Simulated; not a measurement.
Basis-set extrapolation for CH8ClNOSi2, SMILES `CO[Si](N)([SiH3])Cl` (PBE0-D4/def2-TZVP geometry, frozen core). Multiplicity 1, RHF reference.

```json
{"": "HF", "def2-TZVPP": "-1209.443721", "def2-QZVPP": "-1209.483189"}
{"": "MP2 correlation", "def2-TZVPP": "-1.057300", "def2-QZVPP": "-1.142281"}
{"": "CCSD(T) correlation", "def2-TZVPP": "-1.166205", "def2-QZVPP": "not run"}
```

Energies in hartree. Use E(X) = E(∞) + A·exp(−7.88·√X) for Hartree–Fock and E(X) = E(∞) + B·X^(−2.97) for correlation, with X = 3 and 4, and add CCSD(T) minus MP2 of the smaller set to the MP2 limit.

What is the CCSD(T) energy at the basis-set limit?

HF limit: -1209.483189 + (-0.039468) × 0.13774 = -1209.48863. MP2 limit: -1.142281 + (-0.084981) × 0.74074 = -1.20523. Higher-order term: -1.166205 − (-1.057300) = -0.10891. Total: -1210.80277 hartree, 506.3 kJ/mol below CCSD(T)/def2-TZVPP.

Wall times of runs on this molecule (14 atoms): PBE0-D4/def2-TZVPP single point, 16 s; PBE0-D4/def2-TZVP relaxation, 84 s. They ran on one NVIDIA H100 GPU, with 2 threads of AMD EPYC 7R13. The hosts and some GPUs were shared with other jobs. The program was a development build.
